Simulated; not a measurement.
Ionisation ladder of curium, from Cm XLV to Cm LXVI. Each ion is in the ground configuration listed by NIST, and IE = E(next ion) - E(this ion). All-electron calculation, Dirac Kohn-Sham, relativistic LDA (MacDonald-Vosko exchange, VWN5 correlation), spin-unpolarised, spherical densities, finite nucleus; open shells fill j = l - 1/2 first; Fermi nuclear charge, rms radius 5.8153 fm. Program: a radial shooting solver on a logarithmic mesh with Libxc functionals.

[
 {"species": "Cm XLV", "configuration": "[Kr] 4d10 4f6", "E (hartree)": "-30063.9864", "IE, Delta-SCF (eV)": "2188.6", "IE, NIST (eV)": "2160", "kind": "theory", "error (eV)": "+28.6"},
 {"species": "Cm XLVI", "configuration": "[Kr] 4d10 4f5", "E (hartree)": "-29983.5586", "IE, Delta-SCF (eV)": "2267.1", "IE, NIST (eV)": "2240", "kind": "theory", "error (eV)": "+27.1"},
 {"species": "Cm XLVII", "configuration": "[Kr] 4d10 4f4", "E (hartree)": "-29900.2449", "IE, Delta-SCF (eV)": "2346.6", "IE, NIST (eV)": "2320", "kind": "theory", "error (eV)": "+26.6"},
 {"species": "Cm XLVIII", "configuration": "[Kr] 4d10 4f3", "E (hartree)": "-29814.0075", "IE, Delta-SCF (eV)": "2427.2", "IE, NIST (eV)": "2410", "kind": "theory", "error (eV)": "+17.2"},
 {"species": "Cm XLIX", "configuration": "[Kr] 4d10 4f2", "E (hartree)": "-29724.8089", "IE, Delta-SCF (eV)": "2508.8", "IE, NIST (eV)": "2490", "kind": "theory", "error (eV)": "+18.8"},
 {"species": "Cm L", "configuration": "[Kr] 4d10 4f1", "E (hartree)": "-29632.6119", "IE, Delta-SCF (eV)": "2591.4", "IE, NIST (eV)": "2580", "kind": "theory", "error (eV)": "+11.4"},
 {"species": "Cm LI", "configuration": "[Kr] 4d10", "E (hartree)": "-29537.3796", "IE, Delta-SCF (eV)": "2975.6", "IE, NIST (eV)": "2976", "kind": "theory", "error (eV)": "-0.4"},
 {"species": "Cm LII", "configuration": "[Kr] 4d9", "E (hartree)": "-29428.0283", "IE, Delta-SCF (eV)": "3051.7", "IE, NIST (eV)": "3050", "kind": "theory", "error (eV)": "+1.7"},
 {"species": "Cm LIII", "configuration": "[Kr] 4d8", "E (hartree)": "-29315.8801", "IE, Delta-SCF (eV)": "3128.4", "IE, NIST (eV)": "3125", "kind": "theory", "error (eV)": "+3.4"},
 {"species": "Cm LIV", "configuration": "[Kr] 4d7", "E (hartree)": "-29200.9137", "IE, Delta-SCF (eV)": "3205.7", "IE, NIST (eV)": "3207", "kind": "theory", "error (eV)": "-1.3"},
 {"species": "Cm LV", "configuration": "[Kr] 4d6", "E (hartree)": "-29083.1082", "IE, Delta-SCF (eV)": "3283.5", "IE, NIST (eV)": "3284", "kind": "theory", "error (eV)": "-0.5"},
 {"species": "Cm LVI", "configuration": "[Kr] 4d5", "E (hartree)": "-28962.4427", "IE, Delta-SCF (eV)": "3361.9", "IE, NIST (eV)": "3360", "kind": "theory", "error (eV)": "+1.9"},
 {"species": "Cm LVII", "configuration": "[Kr] 4d4", "E (hartree)": "-28838.8968", "IE, Delta-SCF (eV)": "3516.5", "IE, NIST (eV)": "3515", "kind": "theory", "error (eV)": "+1.5"},
 {"species": "Cm LVIII", "configuration": "[Kr] 4d3", "E (hartree)": "-28709.6694", "IE, Delta-SCF (eV)": "3597.9", "IE, NIST (eV)": "3593", "kind": "theory", "error (eV)": "+4.9"},
 {"species": "Cm LIX", "configuration": "[Kr] 4d2", "E (hartree)": "-28577.4498", "IE, Delta-SCF (eV)": "3679.9", "IE, NIST (eV)": "3679", "kind": "theory", "error (eV)": "+0.9"},
 {"species": "Cm LX", "configuration": "[Kr] 4d1", "E (hartree)": "-28442.2177", "IE, Delta-SCF (eV)": "3762.4", "IE, NIST (eV)": "3758", "kind": "theory", "error (eV)": "+4.4"},
 {"species": "Cm LXI", "configuration": "[Kr]", "E (hartree)": "-28303.9536", "IE, Delta-SCF (eV)": "4079.1", "IE, NIST (eV)": "4078", "kind": "theory", "error (eV)": "+1.1"},
 {"species": "Cm LXII", "configuration": "[Ar] 3d10 4s2 4p5", "E (hartree)": "-28154.0497", "IE, Delta-SCF (eV)": "4158.2", "IE, NIST (eV)": "4156", "kind": "theory", "error (eV)": "+2.2"},
 {"species": "Cm LXIII", "configuration": "[Ar] 3d10 4s2 4p4", "E (hartree)": "-28001.2379", "IE, Delta-SCF (eV)": "4237.5", "IE, NIST (eV)": "4239", "kind": "theory", "error (eV)": "-1.5"},
 {"species": "Cm LXIV", "configuration": "[Ar] 3d10 4s2 4p3", "E (hartree)": "-27845.5108", "IE, Delta-SCF (eV)": "4317.0", "IE, NIST (eV)": "4317", "kind": "theory", "error (eV)": "0.0"},
 {"species": "Cm LXV", "configuration": "[Ar] 3d10 4s2 4p2", "E (hartree)": "-27686.8648", "IE, Delta-SCF (eV)": "4800.5", "IE, NIST (eV)": "4791", "kind": "theory", "error (eV)": "+9.5"},
 {"species": "Cm LXVI", "configuration": "[Ar] 3d10 4s2 4p1", "E (hartree)": "-27510.4484", "IE, Delta-SCF (eV)": "4888.1", "IE, NIST (eV)": "4880", "kind": "theory", "error (eV)": "+8.1"}
]

Reference values: NIST Atomic Spectra Database (exp. = measured, semi-emp. = semi-empirical, theory = theoretical value adopted there). The ionisation energy per charge of the ion left behind rises most, in proportion, at Cm LI ([Kr] 4d10), from 51.828 to 58.345 eV. Spin polarisation and multiplet splitting are left out, so open shells lie too high by an amount that depends on their filling.

Beside tabulated values, note that spin-unpolarised runs miss the spin-polarisation part of the exchange energy of open shells.

Run times: 23 timed runs behind this took 0.08 to 0.13 s of wall time each (median 0.1 s), on one thread (processor not recorded).
